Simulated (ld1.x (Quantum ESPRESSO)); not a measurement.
Ranking TM potentials for americium

All share these settings but for the change named:

```json
{
 "Element": "americium",
 "Generator": "ld1.x (Quantum ESPRESSO) 7.5",
 "Type": "norm-conserving Troullier–Martins (Kleinman–Bylander form)",
 "Functional": "PBE",
 "Relativity": "scalar-relativistic",
 "Frozen core": "[Rn] 5f6",
 "Valence charge": "3",
 "Reference configuration": "6d1 7s1 7p0 (charge +1)",
 "Partial waves": "7p (bound, empty): rc 4.20 bohr; 6d (bound): rc 2.15 bohr; 7s (bound): rc 3.25 bohr",
 "Local potential": "the s channel",
 "Core correction": "Bessel-smoothed model core inside 1.50 bohr"
}
```

Test errors are all-electron minus pseudo excitation energies from the reference, over 6d1 7s2 7p0; 6d1 7s0 7p0; 6d1 7s1.5 7p0; 6d1 7s0 7p1; 6d1.5 7s1.5 7p0; 6d1 7s0 7p2; 6d2 7s1 7p0. None of these files shows a bound ghost.

The base gives 56.3 meV.

Of 6 variants that were run, those that failed, showed a ghost or another fault, or gave nearly equal values are left out.

A variant can come out equal or close to the base, since the largest error may sit in a test that the change hardly touches while other tests move.

(1) Rank these variants by their largest absolute test error, smallest first.
A. wave 7s (bound): rc 3.25 bohr becomes 7s (bound): rc 4.70 bohr
B. wave 7s (bound): rc 3.25 bohr becomes 7s (bound): rc 3.72 bohr
C. wave 7s (bound): rc 3.25 bohr becomes 7s (bound): rc 4.22 bohr

Results:

(1) B (53.5 meV), C (68.6 meV), A (93.9 meV).

Time and hardware: 4 timed runs behind this took 2.4 to 2.5 s of wall time each, on one thread (processor not recorded).
